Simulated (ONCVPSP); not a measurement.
**Pseudopotential generation for einsteinium: ONCV, PBEsol, scalar-relativistic.**

```
Element                 : Es
Generator               : ONCVPSP 4.0.1
Type                    : optimised norm-conserving Vanderbilt (ONCV)
Functional              : PBEsol
Relativity              : scalar-relativistic
Frozen core             : [Rn]
Valence charge          : 13
Reference configuration : 5f10 6d1 7s2
Partial waves           : 7s: rc 2.40 bohr, ncon 3, nbas 8, qcut 2.8 1/bohr, 2 projectors, debl 3.1 Ha; p scattering state at 0.07 Ha: rc 3.60 bohr, ncon 3, nbas 6, qcut 2.6 1/bohr, 2 projectors, debl 2.4 Ha; 6d: rc 3.90 bohr, ncon 5, nbas 10, qcut 4.1 1/bohr, 2 projectors, debl 1 Ha; 5f: rc 1.40 bohr, ncon 3, nbas 8, qcut 10.4 1/bohr, 3 projectors, debl 2.8 Ha
Local potential         : polynomial inside 1.35 bohr (lpopt 5, dvloc0 6 Ha)
Core correction         : none
```

In the p channel the program set the typed energies aside and used 0.050, 2.450 Ha.

All-electron outer shells of the reference configuration (PBEsol, scalar-relativistic, ld1.x):

```
shell  level (eV)  outermost node (bohr)  outermost maximum (bohr)
   6p      -27.69                   0.77                      1.41
   5f       -9.04                   0.38                      0.84
   7s       -4.81                   1.51                      3.10
   6d       -1.73                   0.92                      2.18
```

Results:

* Cutoffs needed: 48 Ha and 54 Ha (the cutoffs (Ha) at which the residual kinetic energy of the hardest occupied pseudo-wave falls to 1 and 0.1 mHa per electron)
* Ghost test: ghosts flagged at negative energy: s at -59.4 eV, p at -2.79 eV (a further GHOST(-) flag falls on a real empty level of the atom); GHOST(+) flagged for s at 96.4 eV; a true bound ghost makes a file unfit for plane-wave use
* Configuration tests: 1 of 4 tests not solved or not reliable

Generation and tests took about 6.2 s on one core of a shared server CPU.
